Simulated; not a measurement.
The numbers below are computed, except where a source is named.
Task: At42+, 43 electrons, occupied as [Kr] 4d7 (the NIST ground configuration). Code: a radial shooting solver on a logarithmic mesh with Libxc functionals. Model: Dirac Kohn-Sham, PBE, spin-unpolarised, spherical densities, finite nucleus; open shells fill j = l - 1/2 first; Fermi nuclear charge, rms radius 5.5391 fm.

Spin-orbit splittings of the eigenvalues, e(l+1/2) - e(l-1/2), with zeta = 2 splitting/(2l+1) and mean radii in bohr:

shell  occ.  splitting (eV)  zeta (eV)  <r> j=l-1/2  <r> j=l+1/2
2p        6            2599       1733      0.05196      0.06125
3p        6           597.1      398.1       0.1547       0.1709
3d       10           125.9      50.36       0.1480       0.1529
4p        6           183.9      122.6       0.3336       0.3589
4d        7               ?          ?       0.3478       0.3549
5p        0           75.28      50.19       0.5949       0.6285

Estimate the 4d splitting.

Result: 38.04 eV (zeta = 15.22 eV).

The calculation behind this needed 0.1 s (wall time) on one thread (processor not recorded).
